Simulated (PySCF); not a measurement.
AgI (SMILES [Ag][I]), singlet, at a GFN2-xTB geometry (such geometries of metal compounds can be far from the true shape) (all electrons, no relativity).

Here is a job for PySCF.
```python
from pyscf import gto, scf

mol = gto.Mole()
mol.atom = '''
    Ag   -0.00000000   -0.00000000   -1.36117526
    I     0.00000000    0.00000000    1.20707995
'''
mol.basis = '3-21g'
mol.verbose = 4
mol.build()

mf = scf.RHF(mol)
mf.kernel()
```

What does this run give for the HOMO energy, total energy, HOMO-LUMO gap, number of basis functions, Mulliken (on the basis functions themselves) charges in atom order, nuclear repulsion energy?


```
Item                                                                             Value
------------------------------------------------------------------  ------------------
HOMO energy                                                                   -8.48 eV
total energy                                                            -12060.8623 Eh
HOMO-LUMO gap                                                                  8.09 eV
number of basis functions                                                           67
Mulliken (on the basis functions themselves) charges in atom order  Ag1 0.43, I2 -0.43
nuclear repulsion energy                                                   513.2591 Eh
```
